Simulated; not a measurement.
Trial structure: TeCl4 (intended: SMILES Cl[Te](Cl)(Cl)Cl), every atom displaced at random, sigma 0.30 A.

```xyz
5

Te    -0.2604    -0.2641     0.5972
Cl     1.3238    -1.3475    -0.4976
Cl     1.6764     1.5693     0.8166
Cl    -1.2693     1.5249    -0.8847
Cl    -1.4705    -1.4825    -0.0315
```
Charge 0, spin multiplicity 1.

Calculation: B3LYP (VWN5)/def2-TZVP with def2 ECPs, restricted as run.

After 8 energy evaluations the energy has fallen by 5.28 eV and the intended bonds are there. The end point (C2v): minimum.

Final geometry:
Bond lengths (Å): Te1–Cl2 2.329, Te1–Cl3 2.470, Te1–Cl4 2.329, Te1–Cl5 2.470; angles (°): Cl2–Te1–Cl3 90.5, Cl2–Te1–Cl4 100.4, Cl2–Te1–Cl5 90.5, Cl3–Te1–Cl4 90.5, Cl3–Te1–Cl5 178.4, Cl4–Te1–Cl5 90.5.

Bonds are judged by distance (1.2 times the sum of covalent radii, 1.32 for bridging hydrogen, 1.5 where pieces are held stiffly; atoms across a flat four-ring of two O, N, S or halogen bridges, and doubly bridged s-block atoms, are not joined).
